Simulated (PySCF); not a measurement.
Polarisability of [Nb(NH3)(CO)5]-

Species: [Nb(NH3)(CO)5]-, C₅H₃NNbO₅ (charge -1 and singlet state).
Geometry (PBE0-D3(BJ)/def2-SVP, Å), atoms numbered from 1 in this order:
```xyz
15
C5H3NNbO5 angstrom
Nb    -0.0034   -0.0095   -0.1840
N     -0.0185   -0.0304    2.2418
H     -0.7674   -0.6284    2.5815
H     -0.1601    0.9002    2.6251
H      0.8601   -0.3913    2.6037
C      0.0007   -0.0203   -2.2219
O      0.0014   -0.0295   -3.3902
C      2.1021    0.0072   -0.2857
O      3.2560    0.0260   -0.4310
C     -2.1087    0.0130   -0.2942
O     -3.2625    0.0344   -0.4402
C      0.0116    2.0931   -0.3196
O      0.0277    3.2440   -0.4881
C     -0.0044   -2.1145   -0.3043
O     -0.0064   -3.2656   -0.4727
```

Level: PBE0/def2-SVPD (PySCF), static field, nuclei fixed, core orbitals frozen in the response. The polarisability tensor in these axes (au):

```
x   182.86   0.27   0.04
y     0.27 182.84  -0.17
z     0.04  -0.17 134.03
```

Task: Diagonalise the tensor; give its mean and Δα, where Δα² is half the sum of the squared differences of the eigenvalues.

Result: Principal values 134.03, 182.58 and 183.12 au; mean 166.58 au = 24.68 Å³ = 27.46 × 10⁻⁴⁰ C²·m²/J; Δα = 48.82 au (29 % of the mean).

Task: What depolarisation ratio follows for Rayleigh scattering of linearly polarised light, taking the static tensor?

Result: ρ = 3Δα²/(45ᾱ² + 4Δα²) = 7150.1/(1248666 + 9533.5) = 0.00568.

Task: Along which axes do the principal values lie, and how far do the nuclei extend along each?

Result: Largest value along (0.72, 0.70, 0.00), where the nuclei span 4.67 Å; middle along (-0.70, 0.72, 0.00), 4.64 Å; least along (0.00, 0.00, 1.00), 6.02 Å. 

Task: Sum over states: ᾱ = Σ f/ω², ω in Eh. What share falls to these 10 lowest TDDFT singlets (eV, f)? 1.91, 0.0104; 1.91, 0.0102; 2.09, 0.0000; 2.58, 0.0000; 2.65, 0.0000; 2.81, 0.0016; 2.83, 0.0043; 3.02, 0.0000; 3.03, 0.0001; 3.08, 0.0000.

Result: They add up to 4.73 au, 2.8 % of the 166.58 au; the largest single term is 2.11 au, from the state at 1.91 eV. Terms in order: 2.11, 2.06, 0.00, 0.00, 0.00, 0.15, 0.39, 0.00, 0.00, 0.00 au. Higher excitations give the rest. The strengths listed sum to 0.027.

Geometry: PBE0-D3(BJ)/def2-SVP; no solvent, vibrations or thermal averaging. Atoms past krypton carry effective core potentials; spin–orbit coupling is left out.

Cost: the TDDFT PBE0/def2-SVPD run behind this (15 atoms in its input) needed 2.3 min of wall time on one thread of AMD EPYC 7R43, with a peak memory of 1.5 GiB. The host was shared with other jobs, which can slow a run.
